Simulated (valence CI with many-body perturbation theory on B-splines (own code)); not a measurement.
Forbidden lines of Rn65+

Level of theory: valence CI with perturbative core correlation (CI+MBPT): three valence electrons over a frozen Dirac-Fock core [Ar], radial functions for each j: 9 s, 9 p, 10 d, 8 f, 5 g, 3 h, 1 i, with the one-electron correlation potential Σ1 (screened to all orders), the two-electron term Σ2, the three-electron term Σ3, Breit, model QED; selected single and double excitations, second order for the rest (own B-spline code, finite nucleus).

The last digits are not significant, and no measured levels were compared; by estimate large intervals hold to a few tenths of a per cent, small ones and those within an open d or f shell to about a per cent. The list stops below the first excitations out of the core. Only levels of the ground parity were solved; by the run's estimate the other parity begins above the list, which can be wrong where configurations are misplaced.

Lines 1 to 9 of 9 in falling wavelength, among levels below 2292600 cm⁻¹, chosen from the decays that carry over 1 % of a level's rate. Wavelengths and rates use the calculated energies. Electric multipoles are in the length gauge, E1 and E2 with the static RPA response of the core. Weak lines are less certain than strong ones. Lines between different terms over intervals too small for the method are left out, as are lines whose strength nearly cancels. The highest levels of a list are the least certain. Branching is blank where the lifetime is uncertain.

Levels are named by their leading jj configuration (3d3/2^4 stands for four electrons in 3d with j = 3/2), which in mixed levels can hold well under half, so a name can repeat and another be missing. Letters in brackets count levels of one name in rising energy.

```
λ vac (Å)                      Upper                      Lower  Type   A (s⁻¹)  Branch %
     1125      (3d3/2^2 3d5/2) J=9/2  (3d3/2^2 3d5/2) J=5/2 [a]    E2  3.22e-04          
     1019      (3d3/2^2 3d5/2) J=7/2  (3d3/2^2 3d5/2) J=5/2 [a]    M1  9.40e+03      56.2
    339.3  (3d3/2^2 3d5/2) J=5/2 [b]      (3d3/2^2 3d5/2) J=3/2    M1  5.19e+04       2.5
    282.8  (3d3/2^2 3d5/2) J=5/2 [b]  (3d3/2^2 3d5/2) J=5/2 [a]    M1  2.24e+04       1.1
    88.55  (3d3/2^2 3d5/2) J=5/2 [a]            (3d3/2^3) J=3/2    M1  3.12e+07     100.0
    84.16      (3d3/2^2 3d5/2) J=3/2            (3d3/2^3) J=3/2    M1  2.45e+07     100.0
    81.47      (3d3/2^2 3d5/2) J=7/2            (3d3/2^3) J=3/2    E2  7.33e+03      43.8
    80.57      (3d3/2^2 3d5/2) J=1/2            (3d3/2^3) J=3/2    M1  9.00e+06      99.8
    67.43  (3d3/2^2 3d5/2) J=5/2 [b]            (3d3/2^3) J=3/2    M1  1.96e+06      95.0
```

Run time: the calculation behind this took 36 s of wall time on one thread of AMD EPYC 7B13 (Zen 3). The host was shared with other jobs, which can slow a run.
